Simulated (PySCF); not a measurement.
**MP2, SCS-MP2 and SOS-MP2 from spin components**

System: C4H10O (SMILES CCCCO), singlet, at a GFN2-xTB geometry. Level: MP2/STO-3G (PySCF). Sums are taken with unrounded values, so a last digit can differ.

PySCF was given this input:
```python
from pyscf import gto, scf, mp

mol = gto.Mole()
mol.atom = '''
    C    -2.50952667   -0.11271046    0.13381353
    C    -1.18241311   -0.05565564   -0.61255972
    C     0.00006199    0.00132060    0.34916149
    C     1.33492427    0.05877013   -0.38525329
    O     2.37065623    0.10911372    0.57317068
    H    -2.55146089   -0.99462734    0.76884867
    H    -3.34093224   -0.15286017   -0.56605456
    H    -2.63091770    0.76660652    0.76220143
    H    -1.16625082    0.82520369   -1.25876653
    H    -1.08678075   -0.93632417   -1.25211817
    H    -0.07888728    0.88179725    0.98877387
    H     0.00049772   -0.87784502    0.99541510
    H     1.36587285    0.94922887   -1.03103334
    H     1.44614708   -0.83012390   -1.02431772
    H     3.21918334    0.14568675    0.12071370
'''
mol.basis = 'sto-3g'
mol.verbose = 4
mol.build()

mf = scf.RHF(mol)
mf.kernel()

pt = mp.MP2(mf)
pt.kernel()
print('E(MP2) = %.10f' % pt.e_tot)
```

It gave an SCF energy of -229.289622 Eh, a same-spin correlation energy of -0.025255 Eh and an opposite-spin one of -0.214968 Eh.

Task: Work out the MP2, SCS-MP2 (6/5 and 1/3) and SOS-MP2 (1.3 and 0) correlation and total energies.

Result: MP2: -0.214968 + (-0.025255) = -0.240223 Eh, total -229.529845 Eh, as the program printed. SCS-MP2: 1.2 × (-0.214968) + (-0.025255)/3 = -0.266380 Eh, total -229.556002 Eh. SOS-MP2: 1.3 × (-0.214968) = -0.279458 Eh, total -229.569081 Eh. Opposite spins carry 89 % of the MP2 correlation in this minimal basis; same-spin pairs are already kept apart by exchange. Larger bases give same-spin pairs a bigger share, and the scaling factors were made for such bases, so the scaled energies here only show the arithmetic.
